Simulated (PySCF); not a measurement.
## Ions at one geometry of [Re(CCH)4]+

PySCF 2.14.0, UKS r2SCAN, Re def2-SVP with ECP60, C def2-SVP, H def2-SVP; non-relativistic Hamiltonian with scalar-relativistic core potentials where named; density fitting; no spin-orbit coupling; singlets restricted, open shells unrestricted. The geometry is relaxed for charge +1, triplet, vacuum:

```xyz
13

Re    0.0000    0.0000    0.0000
C     1.1129    1.1129    1.1129
C     1.8289    1.8289    1.8289
H     2.4531    2.4531    2.4531
C    -1.1129   -1.1129    1.1129
C    -1.8289   -1.8289    1.8289
H    -2.4531   -2.4531    2.4531
C     1.1129   -1.1129   -1.1129
C     1.8289   -1.8289   -1.8289
H     2.4531   -2.4531   -2.4531
C    -1.1129    1.1129   -1.1129
C    -1.8289    1.8289   -1.8289
H    -2.4531    2.4531   -2.4531
```

Energies count from the relaxed state; an electron taken off or put on is at rest in vacuum. Charges and spins are Mulliken's.

| state | energy (eV) | spin squared | charge on Re1 (e) | spin on Re1 (e) | dipole about the centre of mass (D) |
| --- | --- | --- | --- | --- | --- |
| charge +1, triplet, vacuum | 0.00 | 2.09 | 0.95 | 1.22 | 0.00 |
| charge +2, doublet, vacuum | 12.80 | 0.79 | 1.12 | 0.63 | 0.00 |
| charge +2, quartet, vacuum | 13.97 | 3.84 | 1.06 | 1.07 | 0.78 |
| charge 0, doublet, vacuum | -7.01 | 0.78 | 0.71 | 0.64 | 0.00 |

Q: What does the state charge 0, quartet, vacuum give?

A: energy (eV) -6.02, spin squared 3.85, charge on Re1 (e) 0.81, spin on Re1 (e) 1.77, dipole about the centre of mass (D) 0.85.

With an electron taken off (doublet, the lower of the two states computed) the charges change, summed by element, by Re +0.17 e, C +0.61 e, H +0.22 e. The vertical ionisation energy is 12.80 eV, against −ε(HOMO) = 10.56 eV over both spins of the relaxed state. The level lies 2.2 eV too high, as is usual for semilocal functionals and global hybrids, which keep a self-interaction error.

With an electron put on (doublet, the lower of the two states computed) the charges change, summed by element, by Re -0.25 e, C -0.51 e, H -0.25 e. The vertical electron affinity is 7.01 eV, against −ε(LUMO) = 9.19 eV over both spins of the relaxed state.

Open shells may have lower solutions than those found.

No frequency check is given that shows the relaxed geometry to be a minimum. No other spin state of this charge was computed.

Time and hardware: 6 timed runs behind this (inputs of 13 atoms) took 16 s to 2.9 min of wall time each (median 21 s), on 4 threads of Arm Neoverse V2. The hosts were shared with other jobs.
